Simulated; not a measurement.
`BNC(C)C` → `CCBNC`  (isomerisation)

Program: an electronic-structure code. Geometries: PBE0-D4/def2-TZVP. ΔE: electronic, gas phase. CCSD(T)/CBS is the MP2 limit (def2-TZVPP, def2-QZVPP) plus CCSD(T) − MP2 in def2-TZVPP, frozen cores. Functionals use def2-TZVPP. B3LYP here is the variant with VWN-RPA as its local correlation; programs differ in this. Each species was taken in one conformer, which may not be the lowest.

(1) Is it downhill or uphill in electronic energy at CCSD(T)/CBS, and by how much? (Best estimate.)

(2) What do these levels give: PBE-D4, B3LYP-D4, ωB97M-V, HF/def2-QZVPP, HF/CBS(def2), CCSD/CBS(def2)? (An estimate is asked.)

Largest T1 diagnostic among the species: 0.011.

Answers

(1) The calculation gave: Downhill: ΔE = -15.7 kJ/mol.

(2) The calculation gave: PBE-D4 -21.1, B3LYP-D4 -18.8, ωB97M-V -18.0, HF/def2-QZVPP -17.4, HF/CBS(def2) -17.3, CCSD/CBS(def2) -16.7 kJ/mol.

Wall-clock times of runs on species here: CCSD(T)/def2-TZVPP single point (2 runs), 11 to 14 min each. They ran on 4 threads of Arm Neoverse V1 or Arm Neoverse V2. Shared hosts; development build.
